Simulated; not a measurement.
Reactions of CH5FGeTeZn, SMILES `[CH3][Zn][Te][GeH2][F]`.

Calculated with an electronic-structure code (gas phase, PBE0-D4/def2-TZVP geometries, no zero-point term in ΔE). CCSD(T)/CBS adds triple-zeta CCSD(T) − MP2 to the extrapolated MP2 energy (def2 sets, frozen cores). This one scheme is used for every species, atoms too. Functionals use def2-TZVPP. Open shells (•) are unrestricted, without spin–orbit coupling. Spin–orbit coupling would lower the free atoms: a little for C, F; clearly for Ge; strongly for Te. def2 core potentials past Kr. Bonds to Ge, Te, Zn are less sure, by a few kJ/mol each and by 10 to 20 or more in all where they break to atoms, as the def2 sets lack core-valence functions. Scalar relativity is left out up to krypton. One conformer a species, not always the lowest.

| reaction | ωB97M-V (kJ/mol) | CCSD(T)/CBS(def2) (kJ/mol) |
| --- | --- | --- |
| `[CH3][Zn][Te][GeH2][F]` → C• + F• + Ge• + 5 H• + Te• + Zn (atom) | 2958 | 2997 |
| `[CH3][Zn][Te][GeH2][F]` + H₂ → `[CH3][Zn][TeH]` + `[F][GeH3]` | 69 | 73 |
| `[CH3][Zn][Te][GeH2][F]` + HCl → `[F][GeH2][Cl]` + `[CH3][Zn][TeH]` | 10 | 15 |
| `[CH3][Zn][Te][GeH2][F]` + `O[SiH3]` → `[F][GeH2][O][SiH3]` + `[CH3][Zn][TeH]` | 34 | 33 |
| `[CH3][Zn][Te][GeH2][F]` + `BO` → `B[O][GeH2][F]` + `[CH3][Zn][TeH]` | 53 | 53 |
| `[CH3][Zn][Te][GeH2][F]` → `[F][GeH]` + `[CH3][Zn][TeH]` | 194 | 204 |
| `[CH3][Zn][Te][GeH2][F]` + `BCS` → `BC[S][GeH2][F]` + `[CH3][Zn][TeH]` | 32 | 31 |
| `[CH3][Zn][Te][GeH2][F]` + `OC(F)(F)F` → `[F][GeH2][O]C(F)(F)F` + `[CH3][Zn][TeH]` | 47 | 49 |

Largest T1 diagnostic: 0.017, for Zn (atom).

Wall times of runs on species here (2 to 11 atoms): PBE0-D4/def2-TZVPP single point (15 runs), 0.05 to 9 s each on 2 to 4 threads, plus one NVIDIA H100 GPU for one of the runs; PBE0-D4/def2-TZVP vibrational analysis (13 runs), 0.15 s to 2 min each on 2 to 4 threads, plus one NVIDIA H100 GPU for one of the runs. They ran on various AMD EPYC and Arm Neoverse processors (where recorded). Some hosts and some GPUs were shared with other jobs. The program was a development build.
